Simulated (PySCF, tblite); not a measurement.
Isomers of [C4H12PSi]- (charge -1), one GFN2-xTB conformer each. Single-point energies are computed at PBE0/pcSseg-1 (PySCF, gas phase, no added dispersion term), electronic only.

```csv
SMILES,GFN2-xTB relative energy (kcal/mol)
C[Si](C)(C)C[PH-],34.8
CCCC[P-][SiH3],0.0
CCC[P-]C[SiH3],22.7
```

Conformers: `[CH3:1][Si:2]([CH3:3])([CH3:4])[CH2:5][PH-:6]` (charge -1) with Si2–C5–P6–H -68°; `[CH3:1][CH2:2][CH2:3][CH2:4][P-:5][SiH3:6]` (charge -1) with C1–C2–C3–C4 180°, C2–C3–C4–P5 180°, C3–C4–P5–Si6 180°; `[CH3:1][CH2:2][CH2:3][P-:4][CH2:5][SiH3:6]` (charge -1) with C1–C2–C3–P4 180°, C2–C3–P4–C5 180°, C3–P4–C5–Si6 180°.

Problem. What does PBE0/pcSseg-1 give for the same structures?

Solution. 
```
           SMILES  PBE0/pcSseg-1 E (Eh)  PBE0/pcSseg-1 (kcal/mol)  GFN2-xTB (kcal/mol)  point group
C[Si](C)(C)C[PH-]            -790.02310                       0.0                 34.8            –
   CCCC[P-][SiH3]            -790.01322                       6.2                  0.0           Cs
   CCC[P-]C[SiH3]            -789.98076                      26.6                 22.7           Cs
```

GFN2-xTB puts CCCC[P-][SiH3] lowest instead; measured from each level's own lowest isomer, the values differ by up to 34.8 kcal/mol (C[Si](C)(C)C[PH-]: 34.8 against 0.0). 

Problem. What happens when harmonic zero-point energies from GFN2-xTB frequencies are added?

Solution. 
```json
{"SMILES": "C[Si](C)(C)C[PH-]", "ZPE (kcal/mol)": "91.1", "electronic (kcal/mol)": "0.0", "with ZPE (kcal/mol)": "0.0"}
{"SMILES": "CCCC[P-][SiH3]", "ZPE (kcal/mol)": "90.8", "electronic (kcal/mol)": "6.2", "with ZPE (kcal/mol)": "6.0"}
{"SMILES": "CCC[P-]C[SiH3]", "ZPE (kcal/mol)": "89.1", "electronic (kcal/mol)": "26.6", "with ZPE (kcal/mol)": "24.6"}
```

The zero-point energies span 2.0 kcal/mol. The order is unchanged.

Wall times with 18 atoms in the input: PBE0/pcSseg-1 NMR shielding in PySCF (3 runs), 19 to 26 s each. They ran on one thread of various AMD EPYC and Arm Neoverse processors. Each time covers all that its run computed. The hosts were shared, so the times are rough.
